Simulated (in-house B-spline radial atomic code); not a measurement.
Rf³⁺. Computed with a B-spline radial atomic code. Model: all-electron spherical atom, spin shells full or empty, radial basis limit, no spin-orbit coupling, Breit or QED, empty-state partial waves extrapolated as (l+1/2)^-4, RPA, G0W0 and static COHSEX of the highest shell as one setting changes (uncorrelated shells keep exact exchange).

In a row where one electron alone is correlated, RPA and GW hold only self-correlation.

Without the two-electron picture change, core correlation of heavy ions comes too large.

Given: element Rf; charge 3; filled core Rn; hamiltonian one-electron scalar X2C; mean-field start Hartree-Fock; highest l of empty states 9; nuclear rms radius 5.9532 fm; highest mean-field shell 7s up.

Shell: 5f 7 7, 7s 1 0 (electrons up and down).

```csv
lowest nl shells left uncorrelated,RPA correlation energy (hartree),G0W0 level (eV),G0W0 minus most complete (meV),COHSEX level (eV)
0,-9.3461,-32.001,0,-33.054
1,-8.9816,-32.001,0.1,-33.054
2,-8.7416,-32.001,-0.3,-33.054
3,-8.0648,-32.001,0.2,-33.053
4,-7.8587,-32.002,-1.1,-33.057
5,-7.2131,-32.002,-0.6,-33.056
6,-6.1206,-31.998,2.7,-33.051
7,?,?,?,?
8,-5.3689,-32.003,-1.8,-33.064
9,-4.374,-31.994,7,-33.051
10,-2.955,-31.964,37.1,-33.007
11,?,?,?,?
12,-2.3513,-31.975,25.7,-33.041
13,-1.5245,-31.948,52.9,-32.989
14,-1.3625,-31.972,29.5,-33.036
15,-0.80784,-31.644,357.6,-32.584
16,-0.010506,-31.079,922.6,-31.685
```

**Question.** What follows for lowest nl shells left uncorrelated = 7?

**Answer.** RPA correlation energy -5.9346 hartree; G0W0 level -32.003 eV; G0W0 minus most complete -2.3 meV; COHSEX level -33.062 eV.

**Question.** What follows for lowest nl shells left uncorrelated = 11?

**Answer.** RPA correlation energy -2.8118 hartree; G0W0 level -31.974 eV; G0W0 minus most complete 26.7 meV; COHSEX level -33.03 eV.

Timing: 17 timed runs behind this took 1.8 to 22 s of wall time each (median 12 s), on one thread of Arm Neoverse V1. The hosts were shared with other jobs.
